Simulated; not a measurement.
`B[SiH2]OC` + CH₃OH → `CO[SiH2]OC` + BH₃ at 400 K and 1 bar (cleavage of the Si–B bond).

Program: an electronic-structure code. Geometries: PBE0-D4/def2-TZVP. ΔE: electronic, gas phase. CCSD(T)/CBS adds triple-zeta CCSD(T) − MP2 to the extrapolated MP2 energy (def2 sets, frozen cores). This one scheme is used for every species. One conformer a species, not always the lowest.

| species | CCSD(T)/CBS energy (Eh) | H − E (kJ/mol) | S (J/(mol·K)) |
| --- | --- | --- | --- |
| `B[SiH2]OC` | -431.29232 | 239.8 | 372.8 |
| CH₃OH | -115.61712 | 151.2 | 252.6 |
| `CO[SiH2]OC` | -520.40828 | 305.0 | 400.6 |
| BH₃ | -26.55200 | 82.6 | 199.4 |

H − E and S are ideal-gas, rigid-rotor, harmonic terms from PBE0-D4/def2-TZVP, for one conformer and one mirror image of each species. 1 Eh = 2625.50 kJ/mol, R = 8.31446 J/(mol·K).

Problem. By hand: ΔE, ΔH, ΔS and ΔG.

Solution. ΔE = (-520.40828) + (-26.55200) − (-431.29232) − (-115.61712) = -0.05084 Eh = -133.5 kJ/mol. Δ(H − E) = 305.0 + 82.6 − 239.8 − 151.2 = -3.4, so ΔH = -136.9 kJ/mol. ΔS = 400.6 + 199.4 − 372.8 − 252.6 = -25.4 J/(mol·K). ΔG = -136.9 − 400 × (-25.4)/1000 = -126.7 kJ/mol.

Problem. By hand: the equilibrium constant, and the temperature at which ΔG would vanish if ΔH and ΔS stayed fixed.

Solution. log₁₀ K = −ΔG/(RT ln 10) = 16.5. ΔG = 0 at ΔH/ΔS = 5390 K, far beyond where these terms or the molecules hold.

ΔH outweighs TΔS. A doubt of 5 kJ/mol in ΔE shifts log₁₀ K by 0.7 here. Other conformers and mirror images would add mixing entropy, several J/(mol·K) or more a flexible species. Modes under 60 cm⁻¹, often nearly free rotors, make the harmonic entropy too high. These are equilibria of isolated gas molecules and say nothing of rates. Largest T1 diagnostic: 0.011 (customary marks: 0.02 for closed shells, 0.045 for open ones).

Wall-clock times of runs on species here (4 to 13 atoms): PBE0-D4/def2-TZVP relaxation (4 runs), 2 to 53 s each; PBE0-D4/def2-TZVP vibrational analysis (4 runs), 3.5 s to 3.4 min each. They ran on 2 to 4 threads of Arm Neoverse V2 or Intel Xeon Platinum 8259CL (where recorded). Some hosts were shared, and the program was a development build.
